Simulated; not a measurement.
Reaction (ligand exchange at the Sn–N bond): `CC(C)(C)[NH][Sn]([Cl])([Cl])[Cl]` + HBr → `[Cl][Sn]([Cl])([Cl])[Br]` + `CC(C)(C)N`

Calculated with an electronic-structure code (gas phase, PBE0-D4/def2-TZVP geometries, no zero-point term in ΔE). CBS: MP2 limit from def2 TZ/QZ plus the TZ coupled-cluster correction, frozen cores. Functionals use def2-TZVPP. Elements past krypton have def2 core potentials. For Br, Sn outer-core shells are correlated without core-valence functions, which leaves a few kJ/mol of doubt a bond. Scalar relativity is left out up to krypton. Each species was taken in one conformer, which may not be the lowest.

```
        level  ΔE (eV)
  LDA (SPW92)    -0.75
   r2SCANh-D4    -0.85
      r2SCAN0    -0.93
HF/def2-TZVPP    -1.11
```

(1) What does CCSD(T)/CBS give? (Best estimate.)

Largest T1 diagnostic among the species: 0.011.

## Answers

(1) Computed: -0.77 eV. The listed levels differ from it by 0.02, -0.08, -0.16, -0.34 eV.

From BLYP to BHLYP (50 % exact exchange), in def2-TZVPP and without D4, ΔE moves by −0.03 eV. The D4 term adds +0.17 eV with B3LYP and +0.11 eV with PBE0; it sums over pairs of atoms, weighted by their polarisabilities, and B3LYP, whose exchange is more repulsive, gets the larger term. Leaving LDA and LC-ωPBE aside and taking each functional with its dispersion term where it has one, the values, not all of them listed here, spread over 0.11 eV, from BHLYP-D4 to BLYP-D4. LDA lies +0.18 eV from PBE without D4.

B3LYP here is the variant with VWN-RPA as its local correlation; programs differ in this.

CCSD(T)/CBS has its own doubt, a few kJ/mol and more with outer-core shells, so smaller differences from it don't rank the levels.

Wall times of runs on species here (2 to 19 atoms): BLYP-D4/def2-TZVPP single point (4 runs), 0.44 to 3.2 s each on 2 to 6 threads, plus one NVIDIA H100 GPU for one of the runs; PBE0-D4/def2-TZVP vibrational analysis (3 runs), 3.5 s to 5.1 min each on 2 to 4 threads. They ran on AMD EPYC 7R13 or Arm Neoverse V2 (where recorded). Some hosts and some GPUs were shared, so the times are rough. The program was a development build.
